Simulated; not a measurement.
Barrier from R1 + R2 to the saddle point P1, each structure at its B3LYP-D3(BJ)/def2-TZVP stationary point, reached from a drawn start; harmonic modes at that level show the others as minima.
R1: H atom, charge 0, multiplicity 2.
R2: H2 (SMILES [H][H]), charge 0, multiplicity 1.
P1, H3, a first-order saddle point (one imaginary mode, 800i cm⁻¹) (charge 0, multiplicity 2):
```
atom   x (Å)   y (Å)    z (Å)
----  ------  ------  -------
H     0.0000  0.0000  -0.9336
H     0.0000  0.0000   0.0000
H     0.0000  0.0000   0.9336
```

P less R. No zero-point or thermal terms; singlets are restricted closed shells; open shells are unrestricted. One arrangement of each flexible species, with no search for the lowest. No counterpoise correction. No path was followed down from the saddle.

CBS: X⁻³ extrapolation of the correlation energy, Hartree–Fock from the larger set.

The values were computed with Gaussian orbitals. No computed number here is a measurement.

```json
[
 {"level": "HF/aug-cc-pVTZ", "barrier height (eV)": "0.761"},
 {"level": "HF/aug-cc-pVQZ", "barrier height (eV)": "0.763"},
 {"level": "r2SCAN/def2-TZVPPD", "barrier height (eV)": "0.109"},
 {"level": "wB97X-V/def2-TZVPPD", "barrier height (eV)": "0.393"},
 {"level": "SCS-MP2/aug-cc-pVDZ", "barrier height (eV)": "0.554"},
 {"level": "CCSD(T)/aug-cc-pVDZ", "barrier height (eV)": "0.402"},
 {"level": "CCSD(T)/aug-cc-pVTZ", "barrier height (eV)": "0.424"},
 {"level": "CCSD(T)/aug-cc-pVQZ", "barrier height (eV)": "?"},
 {"level": "CCSD(T)/CBS(aug-cc-pVTZ, aug-cc-pVQZ)", "barrier height (eV)": "?"}
]
```

Question: Some entries are withheld; supply them.

Answer: 
- CCSD(T)/aug-cc-pVQZ, barrier height (eV): 0.421
- CCSD(T)/CBS(aug-cc-pVTZ, aug-cc-pVQZ), barrier height (eV): 0.418
